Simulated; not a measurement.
The numbers below are computed, except where a source is named.
All-electron atom: Tb3+ in [Kr] 4d10 4f8 5s1 5p6 6p1 (not the ground configuration).

Code: a radial shooting solver on a logarithmic mesh with Libxc functionals. Model: scalar-relativistic Kohn-Sham, r2SCAN, spin-polarised, spherical densities, finite nucleus; open shells are filled with parallel spins first (spin-orbit coupling, left out, can overturn this in heavy ions); meta-GGA in the generalised Kohn-Sham scheme; Fermi nuclear charge, rms radius 5.06 fm.

Energy parts (hartree):
total: -11705.7959
kinetic: 12597.8734
electron-nucleus: -28516.8484
Hartree: 4468.5088
exchange-correlation: -255.3296

Orbitals (lengths in bohr, moments of r in powers of bohr; r(max) is where P^2 peaks):
orbital	occ.	eigenvalue (hartree)	<1/r>	r(max)
1s up	1	-1909.850	73.09	0.01364
1s down	1	-1909.844	73.09	0.01364
2s up	1	-318.6418	16.99	0.07746
2s down	1	-318.6399	16.99	0.07746
2p up	3	-283.1869	15.80	0.06280
2p down	3	-283.1835	15.81	0.06280
3s up	1	-72.19558	6.250	0.2195
3s down	1	-72.07879	6.257	0.2194
3p up	3	-61.20472	5.860	0.2156
3p down	3	-61.08734	5.867	0.2155
3d up	5	-46.86830	5.550	0.1767
3d down	5	-46.77637	5.557	0.1765
4s up	1	-15.75905	2.625	0.5048
4s down	1	-15.48862	2.623	0.5047
4p up	3	-12.11897	2.412	0.5269
4p down	3	-11.84839	2.411	0.5267
4d up	5	-7.10122	2.128	0.5467
4d down	5	-6.82656	2.127	0.5464
4f up	7	-1.64942	1.606	0.5498
4f down	1	-1.38572	1.576	0.5517
5s up	1	-3.19806	1.043	1.159
5s down	0	-3.00756	1.009	1.178
5p up	3	-2.26078	0.9035	1.296
5p down	3	-2.12070	0.8675	1.327
5d up	0	-1.10053	0.6513	1.653
5d down	0	-1.01321	0.6353	1.701
5f up	0	-0.39675	0.2981	3.594
6s up	0	-0.95857	0.4181	2.793
6s down	0	-0.84505	0.4295	2.811
6p up	1	-0.74916	0.3592	3.268

The highest occupied level is 6p up at -20.386 eV. The configuration is held as typed, so some empty levels lie below it. Summed over all electrons, <r^2> = 45.02 bohr^2, which gives a Langevin (diamagnetic) susceptibility term of -35.7 x 10^-6 cm^3/mol. The spin density at the nucleus is 346.3 e/bohr^3 (1s 1.6, 2s 0.3, 3s -18.8, 4s 5.3, 5s 357.9).

Run time: the calculation behind this took 0.24 s of wall time on one thread (processor not recorded).
